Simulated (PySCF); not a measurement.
# H$_{6}$Si$_{4}$ (charge 0, multiplicity 1)

Level of theory: PBE0-D3(BJ)/def2-TZVP run with PySCF 2.14.0. In this run the bonds changed from the drawn structure [SiH2]=[Si]1[SiH2][SiH2]1.

The HOMO comes out as -6.34 eV and the dipole moment is 0.60 D. The LUMO is -2.35 eV, the HOMO–LUMO gap comes out as 3.99 eV and the total energy is -31594.44 eV. The cost comes out as roughly 60 core-seconds.

```xyz
10

Si     1.7465     0.2685     0.4216
Si     0.3512    -1.3452     1.1881
Si    -1.1274    -1.3221    -0.5308
Si    -0.5807     0.8513     0.3280
H      2.3164     0.5597    -0.9228
H      2.5638     0.9156     1.4781
H     -0.9612    -1.2559    -2.0090
H     -2.4639    -1.8683    -0.1872
H     -0.4835     1.4900    -1.0184
H     -1.3611     1.7065     1.2523
```
